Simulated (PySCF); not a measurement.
## What the low excited states add to the polarisability

Species: C5H15NSi.
InChI=1S/C5H15NSi/c1-5(2,3)7-4-6/h4,6-7H2,1-3H3

Computed, not measured: PySCF 2.14.0, density-fitted response routines, TDDFT CAM-B3LYP/def2-SVPD, vertical, gas phase, core orbitals frozen in the response. Geometry: PBE0-D3(BJ)/def2-SVP, one conformer, isolated molecule. Torsions of this conformer, `[CH3:1][C:2]([CH3:3])([CH3:4])[SiH2:5][CH2:6][NH2:7]`: C1–C2–Si5–C6 -48°, C2–Si5–C6–N7 -55°, H–N7–C6–Si5 179°, H–N7–C6–Si5 -63°.

Computed singlets:

| state | E (eV) | f |
| --- | --- | --- |
| S1 | 6.12 | 0.0079 |
| S2 | 7.29 | 0.024 |
| S3 | 7.39 | 0.024 |
| S4 | 7.51 | 0.0015 |
| S5 | 7.72 | 0.014 |
| S6 | 7.86 | 0.027 |
| S7 | 8.11 | 0.065 |
| S8 | 8.14 | 0.068 |
| S9 | 8.17 | 0.0005 |
| S10 | 8.35 | 0.025 |

Task: Build the mean polarisability up from these states and compare it with the full response value.

Result: Each state adds f / ΔE² (ΔE in hartree, 27.2114 eV).

| state | f/ΔE² (au) | running sum (au) | running share of α (%) |
| --- | --- | --- | --- |
| S1 | 0.16 | 0.16 | 0.2 |
| S2 | 0.33 | 0.49 | 0.5 |
| S3 | 0.32 | 0.81 | 0.8 |
| S4 | 0.02 | 0.83 | 0.8 |
| S5 | 0.17 | 1.01 | 1.0 |
| S6 | 0.33 | 1.34 | 1.4 |
| S7 | 0.73 | 2.07 | 2.1 |
| S8 | 0.76 | 2.82 | 2.9 |
| S9 | 0.01 | 2.83 | 2.9 |
| S10 | 0.26 | 3.09 | 3.1 |

The full response gives 98.37 au (14.58 Å³), so 95.3 au comes from the higher roots of the same equations.

Task: By how much does the contribution of these states grow at 589.3 nm?

Result: With ω = 0.0773 hartree each state's term in the mean polarisability goes from f / ΔE² to f / (ΔE² − ω²); the sum over all 10 states goes from 3.09 to 3.33 au, a rise of 0.25 au. The full frequency-dependent response rises by 2.60 au, from 98.37 to 100.97 au.

A one-level model with all 44 active electrons at a single energy would need ΔE = √(N/α) = 18.2 eV to give this α, against S1 at 6.12 eV.

The TDDFT CAM-B3LYP/def2-SVPD run behind this (22 atoms in its input) took 8.3 min of wall time on one thread of Arm Neoverse N1, with a peak memory of 1.3 GiB. The host was shared with other jobs.
